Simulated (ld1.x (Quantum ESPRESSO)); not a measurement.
PBEsol PAW dataset for zinc (Zn), scalar-relativistic all-electron reference.

Zn (Z = 30), PAW, made with ld1.x (Quantum ESPRESSO) 7.5 (PBEsol, scalar-relativistic). Core [Ar], reference 3d10 4s2 4p0. Waves: 4s (bound): rcut 1.65, rcutus 1.90 bohr; 4s channel at -0.15 Ry: rcut 1.65, rcutus 1.90 bohr; 4p (bound, empty): rcut 2.20, rcutus 2.75 bohr; 4p channel at 1 Ry: rcut 2.20, rcutus 2.75 bohr; 3d (bound): rcut 1.00, rcutus 1.20 bohr; 3d channel at 1.35 Ry: rcut 1.00, rcutus 1.20 bohr. Local part: all-electron potential smoothed inside 1.45 bohr (lloc = -1). Core correction: a·sin(br)/r model core, default radius (ld1.x builds one for every PAW set, though the input has nlcc=.false.). Augmentation charge: PSQ, inside the norm-conserving radii.

All-electron outer shells of the reference configuration (PBEsol, scalar-relativistic, ld1.x):

```tsv
shell	level (eV)	outermost node (bohr)	outermost maximum (bohr)
3s	-128.92	0.28	0.59
3p	-83.26	0.25	0.59
3d	-10.17	–	0.56
4s	-6.00	0.85	2.09
4p	-1.07	0.92	3.04
```

Results:

```
Cutoffs needed                            : 100 Ry and 160 Ry (the cutoffs (Ry, on a coarse ladder) from which the occupation-weighted sum of valence levels, in a spherical-Bessel basis at the reference potential, stays within 10 and 1 mRy of its value at 400 Ry)
Ghost test                                : no extra level below or beside the all-electron valence levels (s, p, d, f tested) (spherical-Bessel basis up to 400 Ry, 20 bohr box)
Largest excitation error                  : -1162 meV (all-electron minus pseudo) for 3d8 4s0 4p0, out of 7 test configurations
Lowest eigenvalue of the overlap operator : 0.39 (s channel)
Density cutoff estimated by the generator : 423 Ry
```

Generation and tests took about 1.6 s on one core of a shared server CPU.
